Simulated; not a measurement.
No94+, 8 electrons, occupied as [He] 2s2 2p4. Calculated with a radial shooting solver on a logarithmic mesh with Libxc functionals: scalar-relativistic Kohn-Sham, LB94 model potential, spin-polarised, spherical densities, finite nucleus; open shells are filled with parallel spins first (spin-orbit coupling, left out, can overturn this in heavy ions); Fermi nuclear charge, rms radius 5.9 fm (estimated from 0.836 A^(1/3) + 0.57 fm).

Normalised radial functions P(r) = r R(r), r in bohr:

```
   r/bohr * 2s up (the largest magnitude, 4.71, reaches the edge; | marks zero)
0.0008561                             |        *
 0.001029                             |        *
 0.001237                             |         *
 0.001487                             |          *
 0.001802                             |           *
 0.002165                             |            *
 0.002603                             |             *
 0.003129                             |              *
 0.003761                             |              *
 0.004521                             |              *
 0.005434                             |              *
 0.006531                             |             *
 0.007851                             |           *
 0.009437                             |        *
  0.01134                             |    *
  0.01363                             *
  0.01652                       *     |
  0.01986                 *           |
  0.02387           *                 |
  0.02869      *                      |
  0.03449   *                         |
  0.04146  *                          |
  0.04983    *                        |
   0.0599        *                    |
    0.072             *               |
  0.08654                   *         |
    0.104                       *     |
    0.125                          *  |
   0.1503                            *|
```

2s up: eigenvalue -40232 eV, 1 radial node at r = 0.0137 bohr, <r> = 0.0478 bohr, 90 % of the charge inside 0.0749 bohr.

The calculation behind this took 0.08 s of wall time on one thread (processor not recorded).
